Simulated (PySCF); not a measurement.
ClI, charge +2, triplet, geometry from GFN2-xTB of the parent state (a state made from the parent by changing its charge; the spin is typed, not shown lowest) (all electrons, no relativity); HF/STO-3G in PySCF.

PySCF was given this input:
```python
from pyscf import gto, scf

mol = gto.M(
    atom='''
Cl   -0.00000000   -0.00000000   -1.69095804
I     0.00000000    0.00000000    0.54238277
''',
    basis='sto-3g',
    charge=2,
    spin=2,
    verbose=4,
)

mf = scf.UHF(mol)
mf.kernel()
```

What does PySCF print? Leave out banner, timings and long lists.


```
PySCF version 2.14.0

[INPUT] verbose = 4
[INPUT] num. atoms = 2
[INPUT] num. electrons = 68
[INPUT] charge = 2
[INPUT] spin (= nelec alpha-beta = 2S) = 2
[INPUT] symmetry False subgroup None
[INPUT] Mole.unit = angstrom
[INPUT] Symbol           X                Y                Z      unit          X                Y                Z       unit  Magmom
[INPUT]  1 Cl     0.000000000000   0.000000000000  -1.690958040000 AA    0.000000000000   0.000000000000  -3.195447583731 Bohr   0.0
[INPUT]  2 I      0.000000000000   0.000000000000   0.542382770000 AA    0.000000000000   0.000000000000   1.024954889983 Bohr   0.0

nuclear repulsion = 213.486748150597
number of shells = 16
number of NR pGTOs = 108
number of NR cGTOs = 36
basis = sto-3g
ecp = {}

******** <class 'pyscf.scf.uhf.UHF'> ********
method = UHF
initial guess = minao
damping factor = 0
level_shift factor = 0
DIIS = <class 'pyscf.scf.diis.CDIIS'>
diis_start_cycle = 1
diis_space = 8
diis_damp = 0
SCF conv_tol = 1e-09
SCF conv_tol_grad = None
SCF max_cycles = 50
direct_scf = True
direct_scf_tol = 1e-13
number electrons alpha = 35  beta = 33
Set gradient conv threshold to 3.16228e-05
init E= -7282.90018310708

cycle= 1 E= -7304.27662444864  delta_E= -21.4  |g|= 0.232  |ddm|= 1.94
cycle= 2 E= -7304.32359991166  delta_E= -0.047  |g|= 0.128  |ddm|= 0.816
cycle= 3 E= -7304.34471499296  delta_E= -0.0211  |g|= 0.0294  |ddm|= 0.32
cycle= 4 E= -7304.34890920994  delta_E= -0.00419  |g|= 0.0241  |ddm|= 0.154
cycle= 5 E= -7304.35426668982  delta_E= -0.00536  |g|= 0.00801  |ddm|= 0.344
cycle= 6 E= -7304.35466073294  delta_E= -0.000394  |g|= 0.00491  |ddm|= 0.0689
cycle= 7 E= -7304.35485515851  delta_E= -0.000194  |g|= 0.00264  |ddm|= 0.0671
cycle= 8 E= -7304.35490130266  delta_E= -4.61e-05  |g|= 0.000925  |ddm|= 0.0376
cycle= 9 E= -7304.35490776174  delta_E= -6.46e-06  |g|= 0.000373  |ddm|= 0.0202
cycle= 10 E= -7304.35490832479  delta_E= -5.63e-07  |g|= 3.36e-05  |ddm|= 0.00404
cycle= 11 E= -7304.35490832615  delta_E= -1.36e-09  |g|= 1.72e-05  |ddm|= 0.000217
cycle= 12 E= -7304.35490832681  delta_E= -6.55e-10  |g|= 1.73e-06  |ddm|= 9.56e-05
Extra cycle  E= -7304.35490832681  delta_E= -3.64e-12  |g|= 8.68e-07  |ddm|= 5.8e-06
converged SCF energy = -7304.35490832681  <S^2> = 2.0290724  2S+1 = 3.0193194
```
